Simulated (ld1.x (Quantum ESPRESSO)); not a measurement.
PW91 TM dataset for titanium, scalar-relativistic all-electron reference.

ld1.x (Quantum ESPRESSO) 7.5 was run on this input:

```
&input
   title='Ti', zed=22., rel=1, dft='PW91', iswitch=3,
   config='[Ar] 3d2.5 4s1.5 4p0',
   nld=3, rlderiv=2.40, eminld=-6.0, emaxld=5.0, deld=0.02
 /
 &inputp
   pseudotype=2, tm=.true., lloc=0,
   nlcc=.true., rcore=1.00,
   file_pseudopw='Ti.UPF', file_wfcaegen='ae.wfc', file_wfcncgen='nc.wfc', file_beta='beta', file_chi='chi'
 /
3
3P  2  1   6.00   0.00  1.65  1.65  0.0
3D  3  2   2.50   0.00  2.20  2.20  0.0
3S  1  0   2.00   0.00  1.05  1.05  0.0
 &test
   configts(1)='3s2 3p6 3d2.5 4s1.5 4p0'
 /
```

Command:

```bash
ld1.x < Ti.in > Ti.out
```

Resulting log (shortened: banner, matrices, multipoles, cross overlaps and the repeated all-electron block are left out):

```
Program LD1 v.7.5
     --------------------------- All-electron run ----------------------------

     Ti
     scalar relativistic calculation

     atomic number is 22.00
     dft =PW91   lsd =0 sic =0 latt =0  beta=0.20 tr2=1.0E-14
     Exchange-correlation= PW91
                           (   1   4   2   2   0   0   0)
     mesh =1177 r(mesh) = 100.37945 a.u. xmin = -7.00 dx = 0.01250
     1 Ry =  13.60569312 eV, c = 137.03599908

     n l     nl                  e(Ry)          e(Ha)          e(eV)
     1 0     1S 1( 2.00)      -357.8202      -178.9101     -4868.3923
     2 0     2S 1( 2.00)       -39.3139       -19.6569      -534.8928
     2 1     2P 1( 6.00)       -32.5155       -16.2578      -442.3964
     3 0     3S 1( 2.00)        -4.4642        -2.2321       -60.7391
     3 1     3P 1( 6.00)        -2.7261        -1.3630       -37.0900
     3 2     3D 1( 2.50)        -0.2162        -0.1081        -2.9411
     4 0     4S 1( 1.50)        -0.2999        -0.1500        -4.0805
     4 1     4P 1( 0.00)        -0.0950        -0.0475        -1.2928

     final scf error:  8.3E-15 reached in  30 iterations

     Etot =   -1707.627350 Ry,    -853.813675 Ha,  -23233.453686 eV

     Ekin =    1721.940810 Ry,     860.970405 Ha,   23428.198238 eV
     Encl =   -4061.953551 Ry,   -2030.976776 Ha,  -55265.693500 eV
     Eh   =     716.915391 Ry,     358.457696 Ha,    9754.130809 eV
     Exc  =     -84.529999 Ry,     -42.265000 Ha,   -1150.089232 eV

     normalization and overlap integrals

     s(1S/1S) =  1.000000  <r> =   0.0696  <r2> =    0.0065  r(max) =   0.0455
     s(2S/2S) =  1.000000  <r> =   0.3249  <r2> =    0.1249  r(max) =   0.2682
     s(2P/2P) =  1.000000  <r> =   0.2898  <r2> =    0.1037  r(max) =   0.2196
     s(3S/3S) =  1.000000  <r> =   1.0105  <r2> =    1.1793  r(max) =   0.8685
     s(3P/3P) =  1.000000  <r> =   1.0929  <r2> =    1.4109  r(max) =   0.9016
     s(3D/3D) =  1.000000  <r> =   1.7635  <r2> =    4.3941  r(max) =   0.9965
     s(4S/4S) =  1.000000  <r> =   3.6309  <r2> =   15.2813  r(max) =   2.9935
     s(4P/4P) =  1.000000  <r> =   5.1969  <r2> =   31.9304  r(max) =   3.9907

     ------------------------ End of All-electron run ------------------------

     --------------------- Generating NC pseudopotential ---------------------

      Generating local pot.: lloc=0, matching radius rcloc =   1.0500

      Computing core charge for nlcc:

       r > 1.01 : true rho core
       r < 1.01 : rho core = a sin(br)/r    a=   0.28  b=   2.83

      Integrated core pseudo-charge :   1.57

      Wfc   3P  rcut= 1.664  Using Troullier-Martins method

      Wfc   3D  rcut= 2.190  Using Troullier-Martins method

     ------------------- End of pseudopotential generation -------------------

     Computing logarithmic derivative in   2.40543
     Message from routine run_pseudo:
     Warning: convergence not achieved
     Computing logarithmic derivative in   2.40543
     Computing the partial wave expansion
       no projector for channel:   0
     R is outside the sphere for l=    1 j= 0.00
     R is outside the sphere for l=    2 j= 0.00

     ---------------------- Testing the pseudopotential ----------------------

     Ti
     scalar relativistic calculation

     atomic number is 22.00   valence charge is 12.00
     dft =PW91   lsd =0 sic =0 latt =0  beta=0.20 tr2=1.0E-14
     mesh =1177 r(mesh) = 100.37945 xmin = -7.00 dx = 0.01250

     n l     nl             e AE (Ry)        e PS (Ry)    De AE-PS (Ry)
     1 0     3S   1( 2.00)       -4.46424       -4.46431        0.00007
     2 1     3P   1( 6.00)       -2.72606       -2.72607        0.00000
     3 2     3D   1( 2.50)       -0.21617       -0.21617        0.00000
     2 0     4S   1( 1.50)       -0.29991       -0.30302        0.00311
     3 1     4P   1( 0.00)       -0.09502       -0.09555        0.00053

     eps = 4.2E-12  iter =201

     Etot =   -1707.627350 Ry,    -853.813675 Ha,  -23233.453686 eV
     Etotps =  -115.940620 Ry,     -57.970310 Ha,   -1577.452490 eV

     Ekin =      46.869745 Ry,      23.434873 Ha,     637.695373 eV
     Encl =    -230.726994 Ry,    -115.363497 Ha,   -3139.200681 eV
     Ehrt =      93.250105 Ry,      46.625052 Ha,    1268.732306 eV
     Ecxc =     -15.093989 Ry,      -7.546995 Ha,    -205.364185 eV
     (Ecc =      -0.444648 Ry,      -0.222324 Ha,      -6.049740 eV)
     Epseu=     -10.239486 Ry,      -5.119743 Ha,    -139.315302 eV

     ---------------------- End of pseudopotential test ----------------------
```

ld1.x takes every shell without a wave as core, so the model core holds the 4s electrons as well and exchange and correlation see them twice. This cancels in the reference configuration, but the file is broken for other ones, and its errors say nothing about a proper core correction.

Generation and configuration tests took about 4.4 s on one core of a shared server CPU.

Transferability test of the new file with ld1.x, input:

```
&input
   title='Ti', zed=22., rel=1, dft='PW91', iswitch=2,
   config='[Ar] 3d2.5 4s1.5 4p0'
 /
 &test
   file_pseudo='Ti.UPF', nconf=8,
   configts(1)='3s2 3p6 3d2.5 4s1.5 4p0',
   configts(2)='3s2 3p6 3d2 4s2 4p0',
   configts(3)='3s2 3p6 3d2 4s1 4p0',
   configts(4)='3s2 3p6 3d2 4s0 4p0',
   configts(5)='3s1 3p6 3d2 4s2 4p0',
   configts(6)='3s2 3p6 3d2 4s0 4p2',
   configts(7)='3s2 3p6 3d2 4s1.5 4p0',
   configts(8)='3s2 3p6 3d3 4s0 4p0'
 /
```

```bash
ld1.x < Ti.test.in > Ti.test.out
```

Pseudopotential blocks of its output, shortened (energy terms left out; the distinct warnings before each block abridged to one line each):

```
     Warning: convergence not achieved
     ---------------------- Testing the pseudopotential ----------------------

     n l     nl             e AE (Ry)        e PS (Ry)    De AE-PS (Ry)
     1 0     3S   1( 2.00)       -4.46424       -4.46431        0.00007
     2 1     3P   1( 6.00)       -2.72606       -2.72607        0.00000
     3 2     3D   1( 2.50)       -0.21617       -0.21617        0.00000
     2 0     4S   1( 1.50)       -0.29991       -0.30302        0.00311
     3 1     4P   1( 0.00)       -0.09502       -0.09555        0.00053

     eps = 1.0E-12  iter =201

     Etot =   -1707.627349 Ry,    -853.813675 Ha,  -23233.453685 eV
     Etotps =  -115.940620 Ry,     -57.970310 Ha,   -1577.452490 eV

     ---------------------- End of pseudopotential test ----------------------

          Warning: convergence not achieved
     ---------------------- Testing the pseudopotential ----------------------

     n l     nl             e AE (Ry)        e PS (Ry)    De AE-PS (Ry)
     1 0     3S   1( 2.00)       -4.60401       -4.59905       -0.00496
     2 1     3P   1( 6.00)       -2.85935       -2.85519       -0.00416
     3 2     3D   1( 2.00)       -0.31757       -0.31222       -0.00535  !
     2 0     4S   1( 2.00)       -0.33129       -0.33154        0.00026
     3 1     4P   1( 0.00)       -0.11049       -0.10853       -0.00195

     eps = 7.9E-12  iter =201

     Etot =   -1707.652590 Ry,    -853.826295 Ha,  -23233.797096 eV
     Etotps =  -115.967959 Ry,     -57.983979 Ha,   -1577.824459 eV
     dEtot_ae =      -0.025240 Ry
     dEtot_ps =      -0.027339 Ry,   Delta E=       0.002099 Ry

     ---------------------- End of pseudopotential test ----------------------

          Warning: convergence not achieved
     ---------------------- Testing the pseudopotential ----------------------

     n l     nl             e AE (Ry)        e PS (Ry)    De AE-PS (Ry)
     1 0     3S   1( 2.00)       -5.14084       -5.14913        0.00829  !
     2 1     3P   1( 6.00)       -3.39660       -3.40507        0.00847  !
     3 2     3D   1( 2.00)       -0.84110       -0.84875        0.00765  !
     2 0     4S   1( 1.00)       -0.76389       -0.78782        0.02393  !
     3 1     4P   1( 0.00)       -0.48844       -0.50975        0.02132  !

     eps = 4.9E-13  iter =201

     Etot =   -1707.109242 Ry,    -853.554621 Ha,  -23226.404476 eV
     Etotps =  -115.413839 Ry,     -57.706919 Ha,   -1570.285270 eV
     dEtot_ae =       0.518107 Ry
     dEtot_ps =       0.526781 Ry,   Delta E=      -0.008674 Ry

     ---------------------- End of pseudopotential test ----------------------

          Warning: convergence not achieved
     ---------------------- Testing the pseudopotential ----------------------

     n l     nl             e AE (Ry)        e PS (Ry)    De AE-PS (Ry)
     1 0     3S   1( 2.00)       -5.77670       -5.79637        0.01967  !
     2 1     3P   1( 6.00)       -4.03097       -4.05067        0.01970  !
     3 2     3D   1( 2.00)       -1.45270       -1.47280        0.02010  !
     2 0     4S   1( 0.00)       -1.25084       -1.29681        0.04597  !
     3 1     4P   1( 0.00)       -0.92565       -0.97310        0.04745  !

     eps = 1.2E-11  iter =201

     Etot =   -1706.110231 Ry,    -853.055116 Ha,  -23212.812240 eV
     Etotps =  -114.374783 Ry,     -57.187392 Ha,   -1556.148200 eV
     dEtot_ae =       1.517118 Ry
     dEtot_ps =       1.565836 Ry,   Delta E=      -0.048718 Ry

     ---------------------- End of pseudopotential test ----------------------

          Warning: convergence not achieved
     ---------------------- Testing the pseudopotential ----------------------

     n l     nl             e AE (Ry)        e PS (Ry)    De AE-PS (Ry)
     1 0     3S   1( 1.00)       -5.68040       -5.69755        0.01714  !
     2 1     3P   1( 6.00)       -3.91101       -3.92725        0.01624  !
     3 2     3D   1( 2.00)       -1.26678       -1.24968       -0.01710  !
     2 0     4S   1( 2.00)       -0.89615       -0.90711        0.01096  !
     3 1     4P   1( 0.00)       -0.57916       -0.58661        0.00745  !

     eps = 1.2E-12  iter =201

     Etot =   -1702.531705 Ry,    -851.265853 Ha,  -23164.123912 eV
     Etotps =  -110.839800 Ry,     -55.419900 Ha,   -1508.052308 eV
     dEtot_ae =       5.095644 Ry
     dEtot_ps =       5.100819 Ry,   Delta E=      -0.005175 Ry

     ---------------------- End of pseudopotential test ----------------------

          Warning: convergence not achieved
     ---------------------- Testing the pseudopotential ----------------------

     n l     nl             e AE (Ry)        e PS (Ry)    De AE-PS (Ry)
     1 0     3S   1( 2.00)       -4.79293       -4.78738       -0.00555  !
     2 1     3P   1( 6.00)       -3.04779       -3.04279       -0.00500
     3 2     3D   1( 2.00)       -0.48920       -0.48443       -0.00477
     2 0     4S   1( 0.00)       -0.43300       -0.43595        0.00295
     3 1     4P   1( 2.00)       -0.19163       -0.18613       -0.00550  !

     eps = 1.2E-12  iter =201

     Etot =   -1707.188362 Ry,    -853.594181 Ha,  -23227.480953 eV
     Etotps =  -115.493028 Ry,     -57.746514 Ha,   -1571.362699 eV
     dEtot_ae =       0.438988 Ry
     dEtot_ps =       0.447591 Ry,   Delta E=      -0.008604 Ry

     ---------------------- End of pseudopotential test ----------------------

          Warning: convergence not achieved
     ---------------------- Testing the pseudopotential ----------------------

     n l     nl             e AE (Ry)        e PS (Ry)    De AE-PS (Ry)
     1 0     3S   1( 2.00)       -4.85916       -4.86027        0.00111
     2 1     3P   1( 6.00)       -3.11484       -3.11646        0.00162
     3 2     3D   1( 2.00)       -0.56740       -0.56791        0.00051
     2 0     4S   1( 1.50)       -0.54130       -0.55134        0.01004  !
     3 1     4P   1( 0.00)       -0.29182       -0.29912        0.00730  !

     eps = 9.7E-13  iter =201

     Etot =   -1707.435091 Ry,    -853.717545 Ha,  -23230.837874 eV
     Etotps =  -115.748014 Ry,     -57.874007 Ha,   -1574.831962 eV
     dEtot_ae =       0.192259 Ry
     dEtot_ps =       0.192605 Ry,   Delta E=      -0.000347 Ry

     ---------------------- End of pseudopotential test ----------------------

          Warning: convergence not achieved
     ---------------------- Testing the pseudopotential ----------------------

     n l     nl             e AE (Ry)        e PS (Ry)    De AE-PS (Ry)
     1 0     3S   1( 2.00)       -4.81517       -4.84081        0.02563  !
     2 1     3P   1( 6.00)       -3.08507       -3.10890        0.02382  !
     3 2     3D   1( 3.00)       -0.59293       -0.61937        0.02644  !
     2 0     4S   1( 0.00)       -0.66089       -0.70035        0.03947  !
     3 1     4P   1( 0.00)       -0.41596       -0.45133        0.03537  !

     eps = 7.3E-12  iter =201

     Etot =   -1707.108815 Ry,    -853.554408 Ha,  -23226.398669 eV
     Etotps =  -115.398740 Ry,     -57.699370 Ha,   -1570.079844 eV
     dEtot_ae =       0.518534 Ry
     dEtot_ps =       0.541879 Ry,   Delta E=      -0.023345 Ry

     ---------------------- End of pseudopotential test ----------------------
```
